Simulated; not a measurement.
```yaml
crystal:
  periodic: [false, false, false]
  atoms:
    - {symbol: Pd, position_ang: [-1.307400, -0.749111, 0.605888]}
    - {symbol: Pd, position_ang: [0.652631, 1.113317, 0.985968]}
    - {symbol: Pd, position_ang: [-0.156817, 0.480036, -1.543572]}
    - {symbol: H, position_ang: [-0.495226, -0.971536, -0.820656]}
    - {symbol: H, position_ang: [1.130669, 0.573469, -0.505420]}
    - {symbol: H, position_ang: [0.176142, -0.446174, 1.277781]}
basis:
  gaussian: {orbitals: def2-TZVPD}
total_charge: 1
magnetization: {spin_polarized: true, initial_magnetization: 0}
hamiltonian: {xc: {name: HF}}
correlation: {active_space: {window: {electrons: 2, orbitals: 1}}}
scf: {lower_state_search: off}
```

```sh
$ dft run in.yaml --threads 4 --pin off --events-out ev --progress --plain --max-ram 3916MiB
```

Output, abridged:

```
Error: invalid value for `correlation.active_space`: it starts from restricted Hartree–Fock orbitals; set hamiltonian.xc: hf without magnetization.spin_polarized
```

In the def2 sets Pd takes a core potential; there is no spin–orbit coupling.

Time and hardware: the calculation behind this (6 atoms in its input) lasted 0.05 s of wall time on 4 threads of Arm Neoverse V2. The host was shared with other jobs. The program was a development build.
